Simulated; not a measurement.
Po3+, configuration [Hg] 6p1 (the NIST ground configuration).

Calculated with a radial shooting solver on a logarithmic mesh with Libxc functionals: Dirac Kohn-Sham, PBEsol, spin-unpolarised, spherical densities, point nucleus; open shells fill j = l - 1/2 first.

Energy parts (hartree):
part                       energy
total                 -22240.0560
kinetic                26139.7171
electron-nucleus      -56418.7771
Hartree                 8439.3678
exchange-correlation    -400.3637

Orbitals (lengths in bohr, moments of r in powers of bohr; <r^-3> diverges for s and p1/2; r(max) is where P^2 peaks; r(90%) holds 90 % of the orbital's charge):
| orbital | occ. | eigenvalue (hartree) | <r^-3> | r(90%) | r(max) |
|---|---|---|---|---|---|
| 1s1/2 | 2 | -3421.805 | - | 0.0285 | 0.009471 |
| 2s1/2 | 2 | -617.8691 | - | 0.102 | 0.05547 |
| 2p1/2 | 2 | -593.9038 | - | 0.0887 | 0.04041 |
| 2p3/2 | 4 | -503.6569 | 25470 | 0.101 | 0.04836 |
| 3s1/2 | 2 | -150.7259 | - | 0.248 | 0.1561 |
| 3p1/2 | 2 | -139.9001 | - | 0.240 | 0.1453 |
| 3p3/2 | 4 | -119.6252 | 6073 | 0.263 | 0.1613 |
| 3d3/2 | 4 | -101.9711 | 1069 | 0.237 | 0.1249 |
| 3d5/2 | 6 | -97.68984 | 863.4 | 0.243 | 0.1293 |
| 4s1/2 | 2 | -35.84717 | - | 0.531 | 0.3501 |
| 4p1/2 | 2 | -31.12306 | - | 0.538 | 0.3472 |
| 4p3/2 | 4 | -26.08922 | 1516 | 0.587 | 0.3794 |
| 4d3/2 | 4 | -18.42736 | 244.1 | 0.607 | 0.3697 |
| 4d5/2 | 6 | -17.48830 | 192.3 | 0.623 | 0.3794 |
| 4f5/2 | 6 | -7.51975 | 43.54 | 0.672 | 0.3323 |
| 5s1/2 | 2 | -7.34865 | - | 1.15 | 0.7536 |
| 4f7/2 | 8 | -7.30000 | 41.16 | 0.682 | 0.3367 |
| 5p1/2 | 2 | -5.68430 | - | 1.23 | 0.7865 |
| 5p3/2 | 4 | -4.68246 | 297.9 | 1.36 | 0.8619 |
| 5d3/2 | 4 | -2.33685 | 34.16 | 1.70 | 0.9810 |
| 5d5/2 | 6 | -2.20845 | 26.33 | 1.76 | 1.010 |
| 6s1/2 | 2 | -1.59205 | - | 2.75 | 1.744 |
| 6p1/2 | 1 | -1.19144 | - | 3.17 | 1.966 |
| 6p3/2 | 0 | -1.05656 | 40.27 | 3.48 | 2.170 |

The highest occupied level is 6p1/2 at -32.421 eV. The density falls to 0.001 e/bohr^3 at r = 3.60 bohr. Summed over all electrons, <r^2> = 43.54 bohr^2, which gives a Langevin (diamagnetic) susceptibility term of -34.5 x 10^-6 cm^3/mol. For comparison, the ionisation energy in NIST's Atomic Spectra Database is 36 eV (theoretical). In exact Kohn-Sham theory the highest level is minus the ionisation energy, but local and semilocal functionals leave it too shallow, through self-interaction and a potential that decays too fast; potentials with the right tail come closer.

Beside tabulated values, note that spin-unpolarised runs miss the spin-polarisation part of the exchange energy of open shells.

The calculation behind this needed 0.23 s of wall time on one thread (processor not recorded).
